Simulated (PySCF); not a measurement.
A species of formula C4H10OSi has this rotational fingerprint, computed with PBE0-D3(BJ)/def2-SVP geometry optimisation, gas phase in PySCF 2.14.0:

- Rotational constants: A = 9584, B = 1067, C = 983.3 MHz
- Dipole components: |μa| = 0.01 D, |μb| = 0.77 D, |μc| = 0.05 D
- Inertial defect: -12.29 u·Å²
- κ: -0.98

Question: Which structure is it? (One computed conformer of each.)
A. `[CH3:1][CH2:2][O:3][SiH:4]1[CH2:5][CH2:6]1` with C1–C2–O3–Si4 -130°, C2–O3–Si4–C5 25°
B. `[CH3:1][SiH2:2][O:3][CH:4]1[CH2:5][CH2:6]1` with C1–Si2–O3–C4 -178°, Si2–O3–C4–C5 -148°
C. `[CH3:1]/[CH:2]=[CH:3]/[CH2:4][O:5][SiH3:6]` with C2–C3–C4–O5 0°, C3–C4–O5–Si6 177°
D. `[CH2:1]1[CH2:2][SiH2:3][CH2:4][CH2:5][O:6]1` with O6–C1–C2–Si3 33°, C1–C2–Si3–C4 24°, C2–Si3–C4–C5 -49°, Si3–C4–C5–O6 15°

Answer: C. It is C/C=C/CO[SiH3], a near-prolate asymmetric top. The candidates at the same level (rigid rotor, commonest isotopes):

```json
{"SMILES": "C/C=C/CO[SiH3]", "A (MHz)": "9584", "B (MHz)": "1067", "C (MHz)": "983.3", "μa (D)": "0.01", "μb (D)": "0.77", "μc (D)": "0.05", "Δ (u·Å²)": "-12.29", "point group": "near Cs", "rotor": "near-prolate asymmetric top"}
{"SMILES": "C[SiH2]OC1CC1", "A (MHz)": "8551", "B (MHz)": "1379", "C (MHz)": "1304", "μa (D)": "0.14", "μb (D)": "0.34", "μc (D)": "0.02", "Δ (u·Å²)": "-38.04", "point group": "C1", "rotor": "near-prolate asymmetric top"}
{"SMILES": "CCO[SiH]1CC1", "A (MHz)": "6396", "B (MHz)": "1547", "C (MHz)": "1464", "μa (D)": "0.41", "μb (D)": "0.94", "μc (D)": "0.23", "Δ (u·Å²)": "-60.41", "point group": "C1", "rotor": "near-prolate asymmetric top"}
{"SMILES": "C1C[SiH2]CCO1", "A (MHz)": "3787", "B (MHz)": "3139", "C (MHz)": "1999", "μa (D)": "0.03", "μb (D)": "0.10", "μc (D)": "1.36", "Δ (u·Å²)": "-41.55", "point group": "C1", "rotor": "asymmetric top"}
```

`CCO[SiH]1CC1` has C 49 % too high; `C1C[SiH2]CCO1` has B 194 % too high; `C[SiH2]OC1CC1` has C 33 % too high. No structure here is proved a minimum.

Timing: 4 timed runs behind this (PBE0-D3(BJ)/def2-SVP geometry optimisation; inputs of 16 atoms) needed 76 s to 2.8 min of wall time each, on one thread of Arm Neoverse N1 (where recorded). Some hosts were shared, so the times are rough.
